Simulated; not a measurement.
Gas-phase electronic energies from the program, PBE0-D4/def2-TZVP geometries. CCSD(T)/CBS adds triple-zeta CCSD(T) − MP2 to the extrapolated MP2 energy (def2 sets, frozen cores). This one scheme is used for every species. DFT in def2-TZVPP. B3LYP here is the variant with VWN-RPA as its local correlation; programs differ in this. HSE06 is defined as in plane-wave codes. One conformer a species, not always the lowest.

Reaction (formal exchange of groups at a P–Si bond): `P[SiH]1CS1` + CH₃SH → `PS` + `C[SiH]1CS1`

`P[SiH]1CS1`:

```xyz
9

P    -1.430    0.548   -1.444
Si    0.427    0.477   -0.197
C     0.893   -1.089    0.649
S     0.408    0.226    1.878
H    -1.737    1.880   -1.055
H    -2.218   -0.032   -0.415
H     1.511    1.304   -0.778
H     0.211   -1.934    0.639
H     1.937   -1.380    0.723
```

CH₃SH:

Z-matrix (Å, degrees):
```
C
S 1 1.806
H 1 1.089 2 111.5
H 1 1.089 2 111.5 3 -123.8
H 1 1.090 2 106.2 3 118.1
H 2 1.342 1 97.1 3 61.9
```

`PS`:

Cartesian coordinates in Å:
```
P -0.058 -0.653 0.461
S 0.166 0.877 -0.984
H -1.283 -0.202 1.020
H 0.718 -0.052 1.486
H 0.457 0.031 -1.984
```

`C[SiH]1CS1`:

Z-matrix (Å, degrees):
```
C
Si 1 1.856
H 1 1.092 2 110.6
H 1 1.091 2 110.1 3 119.9
H 1 1.093 2 110.6 3 -119.6
C 2 1.839 1 120.9 3 -150.2
S 2 2.090 1 120.2 3 -83.7
H 2 1.481 1 113.5 3 62.0
H 6 1.086 2 120.0 1 3.0
H 6 1.086 2 120.5 1 -147.5
```

| level | ΔE (kcal/mol) | difference from CCSD(T)/CBS |
| --- | --- | --- |
| LDA (SPW92) | -8.9 | 0.7 |
| PBE-D4 | -8.4 | 1.2 |
| revPBE-D4 | -8.2 | 1.4 |
| BLYP-D4 | -9.3 | 0.3 |
| r2SCAN-D4 | -9.7 | -0.1 |
| B97M-V | -9.7 | -0.1 |
| PBE0-D4 | -8.9 | 0.7 |
| B3LYP-D4 | -9.7 | -0.1 |
| r2SCANh-D4 | -9.8 | -0.2 |
| r2SCAN0-D4 | -9.9 | -0.3 |
| BHLYP-D4 | -10.2 | -0.6 |
| CAM-B3LYP-D4 | -10.2 | -0.6 |
| ωB97M-V | -10.5 | -0.9 |
| B2PLYP | -9.9 | -0.3 |
| PBE-QIDH | -9.5 | 0.1 |
| PBE | -8.7 | 0.9 |
| revPBE | -8.6 | 1.0 |
| BLYP | -9.7 | -0.1 |
| r2SCAN | -9.7 | -0.1 |
| PBE0 | -9.2 | 0.4 |
| B3LYP | -10.1 | -0.5 |
| r2SCANh | -9.8 | -0.2 |
| HSE06 | -9.2 | 0.4 |
| BHLYP | -10.7 | -1.1 |
| CAM-B3LYP | -10.5 | -0.9 |
| LC-ωPBE | -9.7 | -0.1 |
| RPA@PBE/def2-TZVPP | -8.7 | 0.9 |
| HF/def2-SVP | -9.7 | -0.1 |
| MP2/def2-SVP | -7.0 | 2.6 |
| CCSD/def2-SVP | -7.1 | 2.5 |
| HF/def2-TZVPP | -10.9 | -1.3 |
| MP2/def2-TZVPP | -9.7 | -0.1 |
| CCSD/def2-TZVPP | -9.5 | 0.1 |
| CCSD(T)/def2-TZVPP | -9.1 | 0.5 |
| HF/def2-QZVPP | -11.1 | -1.5 |
| MP2/def2-QZVPP | -10.0 | -0.4 |
| SCS-MP2/def2-QZVPP | -10.0 | -0.4 |
| HF/CBS(def2) | -11.1 | -1.5 |
| MP2/CBS(def2) | -10.2 | -0.6 |
| CCSD/CBS(def2) | -10.0 | -0.4 |
| CCSD(T)/CBS | -9.6 | 0 |

Largest T1 diagnostic among the species: 0.013.

At CCSD(T), def2-SVP lies +2.9 kcal/mol from the extrapolated value and def2-TZVPP +0.5 kcal/mol. In def2-TZVPP, CCSD(T) changes the Hartree–Fock value by +1.9 kcal/mol (the triples alone add +0.4 kcal/mol) and MP2 changes it by +1.3 kcal/mol.

CCSD(T)/CBS has its own doubt, a few kJ/mol and more with outer-core shells, so smaller differences from it don't rank the levels.

Wall-clock times of runs on species here (5 to 10 atoms): BLYP-D4/def2-TZVPP single point (4 runs), 0.3 to 3.7 s each; LC-wPBE/def2-TZVPP single point (4 runs), 0.4 to 4.7 s each; CAM-B3LYP-D4/def2-TZVPP single point (4 runs), 0.45 to 6.5 s each; r2SCANh-D4/def2-TZVPP single point (4 runs), 0.65 to 10 s each; PBE0-D4/def2-TZVP relaxation (4 runs), 2.7 to 38 s each; PBE0-D4/def2-TZVP vibrational analysis (4 runs), 7.5 s to 3.3 min each. They ran on 2 to 4 threads of Arm Neoverse V1 or Intel Xeon 6975P-C. The hosts were shared with other jobs. The program was a development build.
